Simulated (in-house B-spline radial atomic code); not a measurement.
Checks on a self-consistent run for the polonium ion Po¹⁶⁺, [Ar] 3d10 4s1 4p6 4d10 4f14 5s2 5p6 5d1. Method: Dirac-Hartree-Fock, average of configuration, Fermi nucleus of rms radius 5.5628 fm. Calculated with an all-electron radial atomic-structure program (B-spline basis).

```
orbital    q       ε (Eh)    <1/r>         <r²>  small-component weight
  1s1/2    2  -3458.34012  105.129  0.000335612                 0.10328
  2s1/2    2   -640.68350  26.1226   0.00501428                0.023951
  2p1/2    2   -615.34931  26.0343   0.00352457                0.024015
  2p3/2    4   -524.90862   20.516   0.00469793                0.020988
  3s1/2    2   -167.90948  9.57974    0.0324076               0.0081089
  3p1/2    2   -156.56633   9.4876    0.0293929               0.0080581
  3p3/2    4   -135.96794  8.04772    0.0355973               0.0071909
  3d3/2    4   -117.56720   7.9272    0.0271456               0.0070433
  3d5/2    6   -113.25198  7.61132    0.0288262               0.0068114
  4s1/2    1    -50.16681  4.07567     0.154104               0.0028186
  4p1/2    2    -44.85799  3.97624     0.154464               0.0027353
  4p3/2    4    -39.62493  3.49836     0.182529               0.0024275
  4d3/2    4    -31.55872  3.30844     0.186701               0.0022253
  4d5/2    6    -30.56200   3.1999     0.196107               0.0021423
  4f5/2    6    -19.94306  2.90878     0.198012               0.0018103
  4f7/2    8    -19.70589  2.86823     0.202896               0.0017767
  5s1/2    2    -18.43893  1.82878     0.656341              0.00090256
  5p1/2    2    -16.37652  1.73008     0.709882              0.00082531
  5p3/2    4    -15.09943  1.57121      0.81733              0.00074023
  5d3/2  0.4    -12.24607  1.41439     0.978277               0.0006273
  5d5/2  0.6    -12.03994   1.3807      1.01637               0.0006081
```

Electron-electron repulsion V_ee = 7213.6344 hartree.

(1) What total energy follows from the eigenvalues?

(2) Does the Dirac virial theorem hold?

(3) What diamagnetic shielding (Lamb formula) and susceptibility (Langevin formula) do the radii give?

Answers

(1) The eigenvalues count the repulsion twice, so E = Σqε - V_ee = -14898.430 - 7213.634 = -22112.065 hartree; the run printed -22112.065.

(2) For a point nucleus E = -2c²Σq·w, with w the small-component weight. Here Σq·w = 0.58844 and c = 137.0360, so the ratio E/(-2c²Σq·w) is 1.000517; the finite nucleus accounts for the departure from 1.

(3) σ = (α²/3)Σq<1/r> = 657.989/(3·137.036²) = 11680 ppm, and χ = -0.79199×10⁻⁶·Σq<r²> = -10.7×10⁻⁶ cm³/mol with Σq<r²> = 13.515 bohr². Both are non-relativistic formulas without the paramagnetism of open shells; for so heavy an element the full relativistic shielding is larger by tens of per cent.

The calculation behind this took 1.3 s of wall time on one thread (processor not recorded).
